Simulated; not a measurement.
Values are calculated unless marked as measured or tabulated.
Species: Ti III. Configuration: [Ne] 3s2 3p5 3d2 4s1 (not the ground configuration).

Level of theory: non-relativistic Kohn-Sham, exchange-only B88, spin-polarised, spherical densities, point nucleus; open shells are filled with parallel spins first (a radial shooting solver on a logarithmic mesh with Libxc functionals).

Energy parts (eV):
total: -23030.709
kinetic: 23030.709
electron-nucleus: -54125.796
Hartree: 9164.350
exchange: -1099.971

Orbitals (lengths in bohr, moments of r in powers of bohr; <r^-3> diverges for s and p1/2):
orbital  occ.  eigenvalue (eV)  <r^-3>
1s up       1        -4864.697       -
1s down     1        -4864.277       -
2s up       1        -555.7253       -
2s down     1        -554.5481       -
2p up       3        -468.6191   258.5
2p down     3        -467.4927   259.0
3s up       1         -85.5864       -
3s down     1         -81.2283       -
3p up       3         -62.2906   31.40
3p down     2         -58.0133   31.06
3d up       2         -26.4271   2.571
3d down     0         -22.3791   2.544
4s up       1         -19.5310       -

The highest occupied level is 4s up at -19.531 eV. The configuration is held as typed, so some empty levels lie below it. The density falls to 0.001 e/bohr^3 at r = 3.87 bohr. Summed over all electrons, <r^2> = 22.51 bohr^2, which gives a Langevin (diamagnetic) susceptibility term of -17.8 x 10^-6 cm^3/mol. Spin moment in Bohr magnetons: 4. The electron density at the nucleus is 7148 e/bohr^3.

The calculation behind this took 0.12 s of wall time on one thread of Intel Xeon Platinum 8488C. The host was shared, so the time is rough.
